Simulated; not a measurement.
Isolated molecules relaxed with PBE0-D4/def2-TZVP; ΔE leaves out vibrations. CCSD(T)/CBS is the MP2 limit (def2-TZVPP, def2-QZVPP) plus CCSD(T) − MP2 in def2-TZVPP, frozen cores.

Consider the formal exchange of groups at a C–C bond: `C[C@@H]1O[C@H]1C` + `FC1C=C1[SiH3]` → `CC1(F)C=C1[SiH3]` + `CC1CO1`.

| species | MP2/def2-TZVPP energy (Eh) |
| --- | --- |
| `C[C@@H]1O[C@H]1C` | -231.96558 |
| `FC1C=C1[SiH3]` | -505.73713 |
| `CC1(F)C=C1[SiH3]` | -544.96674 |
| `CC1CO1` | -192.73550 |

**Question.** Work out ΔE.

**Answer.** ΔE = (-544.96674) + (-192.73550) − (-231.96558) − (-505.73713) = 0.00047 Eh = +1.2 kJ/mol. CCSD(T)/CBS gives +1.4 kJ/mol.

Largest T1 diagnostic among the species: 0.012.

Wall-clock time of a run on species here: PBE0-D4/def2-TZVP vibrational analysis, 3.2 min. It ran on 2 threads (processor not recorded). Development build of the program.
